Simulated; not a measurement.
At II, 84 electrons, occupied as [Hg] 6p4 (the NIST ground configuration).

Calculated with a radial shooting solver on a logarithmic mesh with Libxc functionals: scalar-relativistic Kohn-Sham, BLYP, spin-polarised, spherical densities, finite nucleus; open shells are filled with parallel spins first (spin-orbit coupling, left out, can overturn this in heavy ions); Fermi nuclear charge, rms radius 5.5391 fm.

Energy parts (hartree):
part                       energy
total                 -22860.6942
kinetic                26099.1131
electron-nucleus      -57237.9281
Hartree                 8689.9874
exchange-correlation    -411.8667

Orbitals (lengths in bohr, moments of r in powers of bohr; r(90%) holds 90 % of the orbital's charge):
orbital  occ.  eigenvalue (hartree)  r(90%)
1s up       1             -3523.325  0.0281
1s down     1             -3523.324  0.0281
2s up       1             -639.0803   0.100
2s down     1             -639.0797   0.100
2p up       3             -543.8462  0.0961
2p down     3             -543.8451  0.0961
3s up       1             -156.1695   0.243
3s down     1             -156.1686   0.243
3p up       3             -129.1372   0.252
3p down     3             -129.1362   0.252
3d up       5             -102.7579   0.237
3d down     5             -102.7570   0.237
4s up       1             -37.01563   0.520
4s down     1             -37.01411   0.520
4p up       3             -28.15871   0.562
4p down     3             -28.15711   0.562
4d up       5             -18.27837   0.604
4d down     5             -18.27659   0.603
4f up       7              -7.46849   0.657
4f down     7              -7.46650   0.657
5s up       1              -7.17119    1.12
5s down     1              -7.16694    1.12
5p up       3              -4.61425    1.28
5p down     3              -4.61007    1.28
5d up       5              -1.77785    1.67
5d down     5              -1.76921    1.66
6s up       1              -1.03385    2.77
6s down     1              -0.99624    2.77
6p up       3              -0.54369    3.62
6p down     1              -0.50282    3.70

The highest occupied level is 6p down at -13.682 eV. The spin density at the nucleus is -10.71 e/bohr^3 (1s -0.95, 2s 0.31, 3s 0.34, 4s 0.18, 5s 0.74, 6s -11.33). For comparison, the ionisation energy in NIST's Atomic Spectra Database is 17.88 eV (semi-empirical). In exact Kohn-Sham theory the highest level is minus the ionisation energy, but local and semilocal functionals leave it too shallow, through self-interaction and a potential that decays too fast; potentials with the right tail come closer. Summed over all electrons, <r^2> = 64.09 bohr^2, which gives a Langevin (diamagnetic) susceptibility term of -50.8 x 10^-6 cm^3/mol. The electron density at the nucleus is 3.809e+06 e/bohr^3 (large components only).

Run time: the calculation behind this needed 0.27 s (wall time) on one thread (processor not recorded).
